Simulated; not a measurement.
Reaction (ligand exchange at a Ge–Se bond): `[GeH3][SeH]` + `BNC` → `B[N](C)[GeH3]` + H₂Se

Computed with an electronic-structure code on PBE0-D4/def2-TZVP structures; ΔE is electronic, products minus reactants. CCSD(T)/CBS adds triple-zeta CCSD(T) − MP2 to the extrapolated MP2 energy (def2 sets, frozen cores). For Ge, Se outer-core shells are correlated without core-valence functions, which leaves a few kJ/mol of doubt a bond. Scalar relativity is left out up to krypton.

| species | CCSD/CBS(def2) energy (Eh) |
| --- | --- |
| `[GeH3][SeH]` | -4479.21162 |
| `BNC` | -121.16468 |
| `B[N](C)[GeH3]` | -2198.46597 |
| H₂Se | -2401.88824 |

Question: Work out ΔE.

Answer: ΔE = (-2198.46597) + (-2401.88824) − (-4479.21162) − (-121.16468) = 0.02209 Eh = +13.9 kcal/mol. CCSD(T)/CBS gives +13.4 kcal/mol.

Question: What do rigid-rotor, harmonic-oscillator terms from PBE0-D4/def2-TZVP frequencies (298.15 K, 1 bar) make of the CCSD(T)/CBS value? (An estimate is asked.)

Answer: Computed: ΔZPE = -2.9 kcal/mol, ΔH = +10.9 kcal/mol, ΔS = -16 J/(mol·K), ΔG = +12.0 kcal/mol.

Largest T1 diagnostic among the species: 0.013.

In def2-TZVPP, CCSD(T) changes the Hartree–Fock value by −3.7 kcal/mol (the triples alone add −0.5 kcal/mol) and MP2 changes it by −3.5 kcal/mol. The D4 term adds −1.5 kcal/mol with B3LYP and −0.8 kcal/mol with PBE0; it sums over pairs of atoms, weighted by their polarisabilities, and B3LYP, whose exchange is more repulsive, gets the larger term. At CCSD(T), def2-SVP lies −1.1 kcal/mol from the extrapolated value and def2-TZVPP −1.0 kcal/mol.

B3LYP here is the variant with VWN-RPA as its local correlation; programs differ in this.

Wall-clock times of runs on species here (3 to 12 atoms): PBE0-D4/def2-TZVPP single point (4 runs), 0.56 to 4.4 s each on 2 to 4 threads; PBE0-D4/def2-TZVP vibrational analysis (4 runs), 4.5 to 63 s each on 2 to 4 threads, plus one NVIDIA H100 GPU for one of the runs. They ran on various AMD EPYC and Arm Neoverse processors. The hosts and some GPUs were shared, and the program was a development build.
